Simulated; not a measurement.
A set of 12 reactions (group exchange), with CCSD(T)/CBS values in kJ/mol:

| reaction | ΔE |
| --- | --- |
| `[F][SnH2][I]` + `FC(F)F` → `[F][SnH2][C](F)(F)F` + HI | 169.9 |
| `C/C=N/C(C)=O` + BH₃ → `BC(C)=O` + `CC=N` | 1.9 |
| `F[SiH](Cl)S[SiH2]Cl` + `C#CCS` → `C#CC[SiH](F)Cl` + `SS[SiH2]Cl` | 35.7 |
| `C[CH2][Sn][NH2]` + `CC1=C(F)C1` → `C[CH2][Sn][CH3]` + `NC1=C(F)C1` | 105.5 |
| `CCCCC#N` + `CCC#N` → `N#CCCCCC#N` + `CC` | 0.7 |
| `N=C(O)[CH2][SnH3]` + `[SiH3][AlH][Cl]` → `[SiH3][Al]([Cl])[SnH3]` + `CC(=N)O` | -63.6 |
| `N[SiH2]B(O)Cl` + `C=N` → `N=CB(O)Cl` + `N[SiH3]` | -30.7 |
| `[OH][Zn][SeH]` + BH₃ → `[BH2][Zn][OH]` + H₂Se | 120.6 |
| `BC(=O)CCl` + `CC(O)=S` → `BCC(O)=S` + `O=CCCl` | 24.8 |
| `[F][Ag]` + `CSC(C)S` → `C[S][Ag]` + `CC(F)S` | -48.5 |
| `C=[CH][GeH2][SiH3]` + `BCCCl` → `[BH2][GeH2][SiH3]` + `C=CCCCl` | 21.2 |
| `O=C([SiH3])BO` + `CC(C)S` → `CC(S)BO` + `CC(=O)[SiH3]` | -23.9 |

Program: an electronic-structure code. Geometries: PBE0-D4/def2-TZVP. ΔE: electronic, gas phase. CCSD(T)/CBS is the MP2 limit (def2-TZVPP, def2-QZVPP) plus CCSD(T) − MP2 in def2-TZVPP, frozen cores. This one scheme is used for every species. DFT in def2-TZVPP. B3LYP here is the variant with VWN-RPA as its local correlation; programs differ in this. def2 core potentials past Kr. For Ag, Ge, I, Se, Sn outer-core shells are correlated without core-valence functions, which leaves a few kJ/mol of doubt a bond. Scalar relativity is left out up to krypton. Each species was taken in one conformer, which may not be the lowest. Close contacts that the SMILES don't draw, and that count in the energies: O···B 1.75 Å in `BC(C)=O`; Cl···B 2.37 Å in `BC(=O)CCl`.

Give the mean, mean absolute and largest difference (level minus CCSD(T)/CBS, kJ/mol) for: PBE-D4, ωB97X-V, B2PLYP, r2SCAN, PBE0, B3LYP, MP2/def2-TZVPP, SCS-MP2/def2-TZVPP, CCSD/def2-TZVPP, CCSD(T)/def2-TZVPP, HF/def2-QZVPP, MP2/def2-QZVPP, HF/CBS(def2), CCSD/CBS(def2). (Best estimate.)

The program gave:
```tsv
level	mean	mean absolute	largest
PBE-D4	-7.4	10.5	-22.2
ωB97X-V	-1.2	3.2	-11.1
B2PLYP	-2.3	3.5	-12.7
r2SCAN	-5.1	6.8	-20.3
PBE0	-5.6	7.2	-18.7
B3LYP	-4.9	5.9	-21.8
MP2/def2-TZVPP	0.4	2.9	6.5
SCS-MP2/def2-TZVPP	0.9	3.2	7.2
CCSD/def2-TZVPP	-1.5	3.3	-7.8
CCSD(T)/def2-TZVPP	-2.0	3.3	-11.1
HF/def2-QZVPP	5.7	10.2	39.5
MP2/def2-QZVPP	1.8	3.2	8.2
HF/CBS(def2)	5.8	10.3	39.4
CCSD/CBS(def2)	0.5	1.6	4.3
```

The largest T1 diagnostic in the set is 0.023, for `[F][Ag]` (customary mark 0.02).

CCSD(T)/CBS is a level of theory with its own doubt, and the functionals carry their triple-zeta basis error, so these figures describe this set and don't rank the functionals.

Wall-clock times of runs on species here (2 to 16 atoms): PBE-D4/def2-TZVPP single point (47 runs), 0.4 to 7 s each on 2 to 4 threads, plus one NVIDIA H100 GPU for 3 of the runs; wB97X-V/def2-TZVPP single point (47 runs), 0.9 to 17 s each on 2 to 4 threads, plus one NVIDIA H100 GPU for 3 of the runs; PBE0-D4/def2-TZVP relaxation (47 runs), 2 s to 2 min each on 2 to 4 threads, plus one NVIDIA H100 GPU for 4 of the runs; PBE0-D4/def2-TZVP vibrational analysis (39 runs), 3.5 s to 4.3 min each on 2 to 4 threads, plus one NVIDIA H100 GPU for 3 of the runs. They ran on various AMD EPYC, Arm Neoverse and Intel Xeon processors (where recorded). Some hosts and some GPUs were shared, and the program was a development build.
